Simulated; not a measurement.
Reactions of `CC(O)(O)F`.

Computed with an electronic-structure code on PBE0-D4/def2-TZVP structures; ΔE is electronic, products minus reactants. CCSD(T)/CBS adds triple-zeta CCSD(T) − MP2 to the extrapolated MP2 energy (def2 sets, frozen cores). This one scheme is used for every species. One conformer a species, not always the lowest.

Question: Order these by ΔE at CCSD(T)/CBS, lowest first. (An estimate is asked.)
A. `CC(O)(O)F` + HCl → `OC(O)(F)Cl` + CH₄
B. `CC(O)(O)F` + `C=C[Si](N)(O)F` → `C=C[Si](N)(F)OC` + `OC(O)F`
C. `CC(O)(O)F` + H₂ → `CC(O)F` + H₂O

Answer: C (-0.46 eV), A (+0.48 eV), B (+0.91 eV).

Largest T1 diagnostic: 0.011, for `OC(O)F`.

Wall times of runs on species here: PBE0-D4/def2-TZVP vibrational analysis (8 runs), 0.15 s to 3.9 min each. They ran on 2 to 4 threads of Arm Neoverse V1 or Intel Xeon at 2.5 GHz (where recorded). Some shared hosts; development build.
